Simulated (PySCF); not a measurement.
CH₅GaO₂. Atoms are numbered in the order given.

```xyz
9

Ga     0.0020    -0.0027     0.0033
C     -1.3699    -1.4031    -0.0534
H     -0.9708    -2.3148    -0.5399
H     -2.2379    -1.0364    -0.6335
H     -1.7025    -1.6700     0.9687
O     -0.2329     1.5331    -0.9095
H      0.5315     2.1264    -0.7875
O      1.5835    -0.0053     0.8871
H      1.7321    -0.8263     1.3899
```
Charge 0, spin multiplicity 1.

Coordinates come from a PBE-D3(BJ)/def2-SVP optimisation. Other conformers were not sampled.

The numbers are results of PBE/def2-TZVP (PySCF), not measurements.

ESP charges are fitted to the potential on shells at 1.4 to 2.0 van der Waals radii. Atomic charges (e):

```tsv
atom	IAO	Mulliken	meta-Löwdin	ESP fit	Löwdin
Ga1	1.00	0.50	0.86	0.92	0.13
C2	-0.74	-0.53	-0.57	(withheld)	-0.49
H3	0.17	0.15	0.14	0.18	0.14
H4	0.17	0.16	0.14	0.22	0.14
H5	0.17	0.15	0.14	0.17	0.14
O6	-0.73	-0.52	-0.68	(withheld)	-0.20
H7	0.35	0.31	0.33	(withheld)	0.18
O8	-0.73	-0.51	-0.69	(withheld)	-0.21
H9	0.35	0.30	0.33	(withheld)	0.17
```

Question: Some entries are withheld; supply them. (Estimate from the structure and the level; the computed values follow.)

Answer: 
- C2, ESP fit: -0.78
- O6, ESP fit: -0.74
- H7, ESP fit: 0.41
- O8, ESP fit: -0.76
- H9, ESP fit: 0.38
